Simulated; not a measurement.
Relaxations of different proposals for one formula. [SiH3]−. Multiplicity 1 throughout.

Calculation: frozen-core CCSD(T)/def2-TZVPD, restricted.

```csv
,start,first stationary point,final structure,point group,ΔE (kcal/mol)
A,T-shaped,first-order saddle (D3h; trigonal planar; against the end: H–Si 1.48 against 1.54 Å; sorted bond angles differing by up to 26°),"same bonds, pyramidal, angles summing to 283°",C3v,0.0
B,"pyramidal, angles summing to 284°",minimum,"same bonds, pyramidal, angles summing to 283°",C3v,0.0
C,trigonal planar,first-order saddle (D3h; trigonal planar; against the end: H–Si 1.48 against 1.54 Å; sorted bond angles differing by up to 26°),"same bonds, pyramidal, angles summing to 283°",C3v,0.0
```

A symmetric start tends to keep its symmetry and may stop on a saddle point; such points were followed down their imaginary modes. ΔE is the electronic energy of the final structure above the lowest one found. Bonds are judged by distance (1.2 times the sum of covalent radii, 1.32 for bridging hydrogen, 1.5 where pieces are held stiffly; atoms across a flat four-ring of two O, N, S or halogen bridges, and doubly bridged s-block atoms, are not joined). A few starts can't show that the lowest structure is among them.
